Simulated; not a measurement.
Isoelectronic series with 44 electrons, all held in the configuration [Kr] 4d7 5s1, which need not be the ground one along the series. Method: Dirac Kohn-Sham, LDA (Slater exchange, Perdew-Wang correlation), spin-unpolarised, spherical densities, finite nucleus; open shells fill j = l - 1/2 first; Fermi nuclear charge, rms radius of each element as measured or else 0.836 A^(1/3) + 0.57 fm; computed with a radial shooting solver on a logarithmic mesh with Libxc functionals. Total energies (hartree) and mean radii <r> (bohr):

ion,E (hartree),5s1/2,4d5/2,4d3/2,4p3/2
Ru,-4527.00378,3.341,1.721,1.692,1.138
Te8+,-6770.95157,1.598,0.8923,0.8838,0.8029
Nd16+,-9530.5359,1.127,0.6445,0.6374,0.6182
Er24+,-12833.1266,0.8780,0.5099,0.5031,0.5031
Os32+,-16717.1759,0.7185,0.4232,0.4163,0.4240
Po40+,-21234.6230,0.6058,0.3622,0.3550,0.3660
U48+,-26456.0077,0.5208,0.3166,0.3091,0.3215
Fm56+,-32483.0236,0.4538,0.2812,0.2733,0.2862
Hs64+,-39460.5735,0.3988,0.2529,0.2445,0.2575
Lv72+,-47607.3444,0.3523,0.2296,0.2208,0.2336

Timing: 10 timed runs behind this took 0.19 to 0.22 s of wall time each (median 0.21 s), on one thread (processor not recorded).
